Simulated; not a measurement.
Reactions of C2H9AlSi, SMILES `C[SiH2][CH2][AlH2]`.

Computed with an electronic-structure code on PBE0-D4/def2-TZVP structures; ΔE is electronic, products minus reactants. CBS: MP2 limit from def2 TZ/QZ plus the TZ coupled-cluster correction, frozen cores. This one scheme is used for every species. DFT in def2-TZVPP. For Ge, Se outer-core shells are correlated without core-valence functions, which leaves a few kJ/mol of doubt a bond. Scalar relativity is left out up to krypton. Each species was taken in one conformer, which may not be the lowest. Close contacts that the SMILES don't draw, and that count in the energies: Se···Al 2.70 Å in `[AlH2][CH2][SiH2][SeH]`; Al···S 2.49 Å in `CSC[CH2][AlH2]`.

| reaction | CCSD(T)/CBS(def2) (eV) |
| --- | --- |
| `C[SiH2][CH2][AlH2]` → `C[CH2][AlH2]` + `[SiH2]` | ? |
| `C[SiH2][CH2][AlH2]` + H₂ → `[AlH2][CH2][SiH3]` + CH₄ | -0.26 |
| `C[SiH2][CH2][AlH2]` + H₂Se → `[AlH2][CH2][SiH2][SeH]` + CH₄ | -1.14 |
| `C[SiH2][CH2][AlH2]` + `C#CC[CH2][GeH3]` → `C#CC[SiH2]C` + `[AlH2][CH2][CH2][GeH3]` | ? |
| `C[SiH2][CH2][AlH2]` + `CSC` → `CSC[CH2][AlH2]` + `C[SiH3]` | 0.19 |
| `C[SiH2][CH2][AlH2]` + `CCO[SiH3]` → `CCO[SiH2]C` + `[AlH2][CH2][SiH3]` | -0.05 |
| `C[SiH2][CH2][AlH2]` → `[CH3][AlH2]` + `C[SiH]` | 2.56 |

Question: Fill in the missing values. (An estimate is asked.)

Answer: Computed: `C[SiH2][CH2][AlH2]` → `C[CH2][AlH2]` + `[SiH2]`: +3.19 eV; `C[SiH2][CH2][AlH2]` + `C#CC[CH2][GeH3]` → `C#CC[SiH2]C` + `[AlH2][CH2][CH2][GeH3]`: +0.29 eV.

Largest T1 diagnostic: 0.014, for `[SiH2]`.

Wall-clock times of runs on species here (2 to 15 atoms): PBE0-D4/def2-TZVPP single point (18 runs), 0.05 to 6.5 s each on 2 to 4 threads, plus one NVIDIA H100 GPU for 2 of the runs; PBE0-D4/def2-TZVP vibrational analysis (12 runs), 0.15 s to 3.2 min each on 2 to 4 threads. They ran on various AMD EPYC, Arm Neoverse and Intel Xeon processors (where recorded). Some hosts and some GPUs were shared, so the times are rough. The program was a development build.
